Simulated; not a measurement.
Reactions of CH$_{9}$BOSi$_{2}$, SMILES `CB[SiH](O)[SiH3]`.

Gas-phase electronic energies from the program, PBE0-D4/def2-TZVP geometries. CCSD(T)/CBS is the MP2 limit (def2-TZVPP, def2-QZVPP) plus CCSD(T) − MP2 in def2-TZVPP, frozen cores. This one scheme is used for every species. DFT in def2-TZVPP. B3LYP here is the variant with VWN-RPA as its local correlation; programs differ in this. One conformer a species, not always the lowest.

```tsv
reaction	CCSD/CBS(def2) (kJ/mol)	ωB97M-V (kJ/mol)	HF/CBS(def2) (kJ/mol)	B3LYP-D4 (kJ/mol)
`CB[SiH](O)[SiH3]` + `OB(S)S` → `[SiH3]OB(S)S` + `CB[SiH2]O`	-92	-88	-118	-87
`CB[SiH](O)[SiH3]` + `NC(N)O` → `NC(O)N[SiH3]` + `CB[SiH2]O`	-47	-48	-65	-43
`CB[SiH](O)[SiH3]` + `O=CO` → `CBOC=O` + `O[SiH2][SiH3]`	-133	-131	-154	-128
`CB[SiH](O)[SiH3]` + `FCS` → `CBSCF` + `O[SiH2][SiH3]`	-115	-116	-119	-113
`CB[SiH](O)[SiH3]` + `CC#CS` → `CC#CS[SiH3]` + `CB[SiH2]O`	-59	-59	-70	-54
```

Q: Give the CCSD(T)/CBS values in the same order. (Estimate.)

A: The calculation gave: -88, -45, -130, -117, -58 kJ/mol.

Largest T1 diagnostic: 0.016, for `O=CO`.

Wall-clock times of runs on species here: CCSD(T)/def2-QZVPP single point (2 runs), 6 s to 8 min each. They ran on 2 threads of AMD EPYC or AMD EPYC 7R13, plus one NVIDIA H100 GPU for one of the runs. Shared hosts and GPUs; development build.
